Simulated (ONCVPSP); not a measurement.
## iridium (Ir): excitation energies, all-electron against ONCV

ONCVPSP 4.0.1 input, shortened (lines: element, Z, core and valence counts, functional; n l f; lmax; l rc ep ncon nbas qcut; lloc lpopt rc5 dvloc0; l nproj debl; icmod fcfact rcfact), PBE, scalar-relativistic:

```
  Ir 77.00   12    2        4      upf
    1    0    2.00
    2    0    2.00
    2    1    6.00
    3    0    2.00
    3    1    6.00
    3    2   10.00
    4    0    2.00
    4    1    6.00
    4    2   10.00
    4    3   14.00
    5    0    2.00
    5    1    6.00
    5    2    7.00
    6    0    2.00
    2
    0    2.56    0.00    4    7    2.10
    1    2.72    0.10    3    8    3.70
    2    2.20    0.00    4    8    7.80
    4    1    1.58    3.00
    0    2    2.10
    1    2    2.90
    2    1    2.10
    0    0.00    0.00
```

In the p channel the program set the typed energies aside and used 0.050, 2.950 Ha.

Energies are relative to the spin-unpolarised reference configuration 5d7 6s2; without spin polarisation the order of configurations can differ from experiment.

```json
{"valence configuration": "5d7 6s1", "charge": "+1", "ΔE all-electron (eV)": "9.880", "error AE − PS (meV)": "+1.6"}
{"valence configuration": "5d7 6s0", "charge": "+2", "ΔE all-electron (eV)": "27.349", "error AE − PS (meV)": "+34"}
{"valence configuration": "5d6 6s0", "charge": "+3", "ΔE all-electron (eV)": "57.890", "error AE − PS (meV)": "+50"}
{"valence configuration": "5d7 6s0 6p2", "charge": "0", "ΔE all-electron (eV)": "11.008", "error AE − PS (meV)": "-0.9"}
```

Levels in the configuration 5d7 6s0 6p2:

| level | all-electron (eV) | pseudo (eV) |
| --- | --- | --- |
| 5d | -10.448 | -10.505 |
| 6p | -2.825 | -2.821 |

Note: no bound ghost flagged; GHOST(+) flagged for s at 53.3 eV, p at 96.7 eV.

Cost: the ONCVPSP run behind this needed 3.8 s on one thread (processor not recorded).
